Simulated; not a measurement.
Values are calculated unless marked as measured or tabulated.
Am53+, 42 electrons, occupied as [Kr] 4d6.

Level of theory: Dirac Kohn-Sham, BLYP, spin-unpolarised, spherical densities, finite nucleus; open shells fill j = l - 1/2 first; Fermi nuclear charge, rms radius 5.9048 fm (a radial shooting solver on a logarithmic mesh with Libxc functionals).

Energy parts (hartree):
total: -28438.7960
kinetic: 35888.3024
electron-nucleus: -69622.1352
Hartree: 5690.4377
exchange-correlation: -395.4009

Orbitals (lengths in bohr, moments of r in powers of bohr; r(max) is where P^2 peaks):
| orbital | occ. | eigenvalue (hartree) | <r^4> | <1/r> | r(max) |
|---|---|---|---|---|---|
| 1s1/2 | 2 | -4698.502 | 1.652e-07 | 129.8 | 0.007664 |
| 2s1/2 | 2 | -970.6721 | 0.00002199 | 33.08 | 0.04622 |
| 2p1/2 | 2 | -941.7233 | 0.00001242 | 33.08 | 0.03265 |
| 2p3/2 | 4 | -776.4478 | 0.00002474 | 23.66 | 0.04198 |
| 3s1/2 | 2 | -320.5826 | 0.0007482 | 12.12 | 0.1301 |
| 3p1/2 | 2 | -307.4676 | 0.0006267 | 12.04 | 0.1201 |
| 3p3/2 | 4 | -268.1738 | 0.001014 | 9.552 | 0.1382 |
| 3d3/2 | 4 | -247.6905 | 0.0006276 | 9.429 | 0.1059 |
| 3d5/2 | 6 | -239.8136 | 0.0007179 | 8.946 | 0.1106 |
| 4s1/2 | 2 | -145.6978 | 0.01135 | 5.659 | 0.2782 |
| 4p1/2 | 2 | -139.7837 | 0.01096 | 5.579 | 0.2725 |
| 4p3/2 | 4 | -127.0605 | 0.01576 | 4.722 | 0.3017 |
| 4d3/2 | 4 | -117.9646 | 0.01413 | 4.597 | 0.2847 |
| 4d5/2 | 2 | -115.4167 | 0.01549 | 4.428 | 0.2924 |

The highest occupied level is 4d5/2 at -3140.6 eV. Summed over all electrons, <r^2> = 1.790 bohr^2, which gives a Langevin (diamagnetic) susceptibility term of -1.42 x 10^-6 cm^3/mol.

The run behind this took 0.11 s on one thread (processor not recorded).
